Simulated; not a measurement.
cis-V(THF)2Br4 (C₈H₁₆Br₄O₂V). Total charge 0; doublet. Geometry PBE-D4/def2-SVP.

| atom | x (Å) | y (Å) | z (Å) |
| --- | --- | --- | --- |
| Br1 | -3.250 | -1.424 | 2.084 |
| Br2 | -2.420 | 1.936 | 2.721 |
| Br3 | -2.896 | 0.776 | -0.612 |
| Br4 | 0.066 | -0.508 | 3.020 |
| C5 | 1.348 | 1.165 | 0.561 |
| C6 | 1.941 | 2.230 | -0.350 |
| C7 | 1.038 | 3.432 | -0.042 |
| C8 | -0.340 | 2.787 | 0.070 |
| C9 | -0.465 | -1.248 | -1.315 |
| C10 | 0.391 | -2.458 | -1.659 |
| C11 | -0.169 | -3.513 | -0.696 |
| C12 | -0.390 | -2.706 | 0.580 |
| O13 | -0.084 | 1.424 | 0.538 |
| O14 | -0.675 | -1.345 | 0.122 |
| V15 | -1.616 | 0.151 | 1.374 |
| H16 | 1.510 | 0.119 | 0.238 |
| H17 | 1.701 | 1.257 | 1.612 |
| H18 | 3.012 | 2.413 | -0.137 |
| H19 | 1.848 | 1.932 | -1.417 |
| H20 | 1.331 | 3.895 | 0.923 |
| H21 | 1.066 | 4.219 | -0.821 |
| H22 | -1.020 | 3.268 | 0.800 |
| H23 | -0.869 | 2.703 | -0.902 |
| H24 | -0.003 | -0.265 | -1.526 |
| H25 | -1.459 | -1.273 | -1.812 |
| H26 | 0.304 | -2.741 | -2.727 |
| H27 | 1.463 | -2.258 | -1.443 |
| H28 | -1.133 | -3.908 | -1.078 |
| H29 | 0.511 | -4.371 | -0.532 |
| H30 | -1.250 | -3.038 | 1.196 |
| H31 | 0.509 | -2.651 | 1.229 |

Single mean-field runs in def2-TZVP are fitted with def2-universal-jkfit. Another isomer (doublet) lies 0.05 eV lower at PBE0-D4/def2-TZVP; other spin states weren't run for this one.

(1) Estimate the α-spin orbital energies around the gap (eV) with HF/STO-3G, r2SCAN-D4/def2-TZVP, PBE0-D4/def2-SVP, PBE0-D4/def2-TZVP, ωB97M-V/def2-TZVP.

Answers

(1) 
```tsv
orbital	HF/STO-3G	r2SCAN-D4/def2-TZVP	PBE0-D4/def2-SVP	PBE0-D4/def2-TZVP	ωB97M-V/def2-TZVP
HOMO−9	-9.26	-7.93	-8.97	-9.05	-11.45
HOMO−8	-9.19	-7.89	-8.89	-8.96	-11.34
HOMO−7	-8.29	-7.29	-8.35	-8.42	-10.77
HOMO−6	-8.09	-7.15	-8.11	-8.19	-10.38
HOMO−5	-7.55	-6.81	-7.61	-7.74	-9.94
HOMO−4	-7.47	-6.76	-7.54	-7.67	-9.86
HOMO−3	-7.21	-6.40	-7.20	-7.33	-9.65
HOMO−2	-7.04	-6.24	-7.16	-7.23	-9.51
HOMO−1	-6.88	-6.23	-6.97	-7.10	-9.23
HOMO	-6.69	-5.63	-6.96	-7.09	-9.18
LUMO	4.43	-4.85	-4.12	-4.12	-2.24
LUMO+1	4.43	-4.82	-4.03	-4.03	-2.09
LUMO+2	4.98	-3.16	-2.52	-2.55	-0.92
LUMO+3	6.11	-2.90	-2.20	-2.23	-0.42
LUMO+4	10.21	-0.02	0.56	0.24	1.64
LUMO+5	11.57	0.77	1.44	0.91	2.31
β HOMO	-6.85	-6.26	-7.04	-7.15	-9.26
β LUMO	5.66	-4.03	-3.19	-3.27	-1.39
```

Cost: 5 timed runs behind this (inputs of 31 atoms) took 2.5 to 33 s of wall time each (median 11 s), on one NVIDIA H100 GPU, with 4 threads of AMD EPYC 7R13. Of these: PBE0-D4/def2-SVP single point, 10 s; r2SCAN-D4/def2-TZVP single point, 11 s; PBE0-D4/def2-TZVP single point, 13 s; wB97M-V/def2-TZVP single point, 33 s. Launch command: `dft run in.yaml --threads 4 --pin off --events-out ev --progress --plain --max-ram 46080MiB --backend cuda --devices 0, --max-vram 37GiB`. Each time covers all that its run computed. The hosts and some GPUs were shared with other jobs. The program was a development build.
